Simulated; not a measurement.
Results of a calculation; reference values are marked as such.
Question: The actinium ion Ac+, [Rn] 7s2. Level of theory: non-relativistic Kohn-Sham, exchange-only B88, spin-polarised, spherical densities, point nucleus (a radial shooting solver on a logarithmic mesh with Libxc functionals). Every spin shell is full or empty, so the densities are truly spherical. Functionals are evaluated on that one density, not self-consistently. Rank these orbital-free kinetic functionals by their error against the exact value of the orbitals, and give that value: Thomas-Fermi, von Weizsacker, TF + vW/9, APBEK, revAPBEK, Thakkar, PG1, Ernzerhof.

Answer: Exact: 23722.0 hartree. From best to worst, with 100 (|E| - |E exact|)/|E exact| (equal figures are ties): APBEK +0.06, revAPBEK +0.19, Ernzerhof -0.45, TF + vW/9 -0.65, Thakkar -0.79, Thomas-Fermi -4.45, PG1 +11.91, von Weizsacker -65.85.

Cost: the run behind this took 0.46 s (wall time) on one thread of Arm Neoverse N1. The host was shared with other jobs.
